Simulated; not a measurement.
Two isomers of C2H6O2Si: A = `C1OC[SiH2]O1`, B = `C=C[SiH](O)O`.

Gas-phase electronic energies from the program, PBE0-D4/def2-TZVP geometries. CCSD(T)/CBS adds triple-zeta CCSD(T) − MP2 to the extrapolated MP2 energy (def2 sets, frozen cores). DFT in def2-TZVPP. B3LYP here is the variant with VWN-RPA as its local correlation; programs differ in this. Each species was taken in one conformer, which may not be the lowest.

A:

```xyz
11

C     0.9820    0.5041    0.9055
O     0.2350    1.3235    0.0508
C    -0.3481    0.5358   -0.9883
Si   -0.7936   -1.0306   -0.0203
O     0.2691   -0.6742    1.2040
H     1.1552    1.0684    1.8234
H     1.9413    0.2313    0.4377
H     0.3784    0.3449   -1.7908
H    -1.1802    1.1025   -1.4048
H    -2.1871   -1.0999    0.4843
H    -0.4519   -2.3058   -0.7014
```

B:

```xyz
11

C    -0.855   -1.569   -0.586
C     0.319   -0.962   -0.423
Si    0.527    0.610    0.529
O    -0.994    1.031    0.992
O     1.270    1.770   -0.370
H    -0.957   -2.488   -1.156
H    -1.763   -1.164   -0.150
H     1.200   -1.412   -0.879
H     1.420    0.475    1.705
H    -1.082    1.777    1.586
H     0.915    1.932   -1.246
```

(1) Which isomer does CCSD(T)/CBS put lower? Give the gap. (Estimate.)

(2) Give E(B) − E(A) in kJ/mol with BLYP-D4, MP2/def2-TZVPP, CCSD/def2-TZVPP, r2SCAN-D4, CCSD(T)/def2-TZVPP, CCSD(T)/def2-SVP, B3LYP. (An estimate is asked.)

(3) Does the order hold for the free energy at 298.15 K (harmonic terms from PBE0-D4)? (Best estimate.)

Largest T1 diagnostic: 0.013.

## Answers

(1) The program gave: B, by 216.3 kJ/mol.

(2) The calculation gave: BLYP-D4 -208.3, MP2/def2-TZVPP -216.9, CCSD/def2-TZVPP -210.2, r2SCAN-D4 -199.1, CCSD(T)/def2-TZVPP -209.2, CCSD(T)/def2-SVP -172.5, B3LYP -208.8. None reverses the order clearly.

(3) The program gave: Yes: G(B) − G(A) = -226.4 kJ/mol, for one conformer each.

Leaving LDA and LC-ωPBE aside and taking each functional with its dispersion term where it has one, the values, not all of them listed here, spread over 27.1 kJ/mol, from B2PLYP to ωB97X-V. LDA lies +23.4 kJ/mol from PBE without D4. At CCSD(T), def2-SVP lies +43.8 kJ/mol from the extrapolated value and def2-TZVPP +7.2 kJ/mol.

Wall times of runs on species here (11 atoms): LC-wPBE/def2-TZVPP single point, 1.6 s; PBE0-D4/def2-TZVPP single point (2 runs), 1.8 to 2.5 s each; r2SCAN-D4/def2-TZVPP single point (2 runs), 3 to 4.3 s each; wB97X-V/def2-TZVPP single point (2 runs), 3.5 to 6.5 s each; PBE0-D4/def2-TZVP relaxation (2 runs), 12 to 29 s each; PBE0-D4/def2-TZVP vibrational analysis (2 runs), 89 s to 2.1 min each. They ran on 4 threads of Arm Neoverse V2 (where recorded). Some hosts were shared, and the program was a development build.
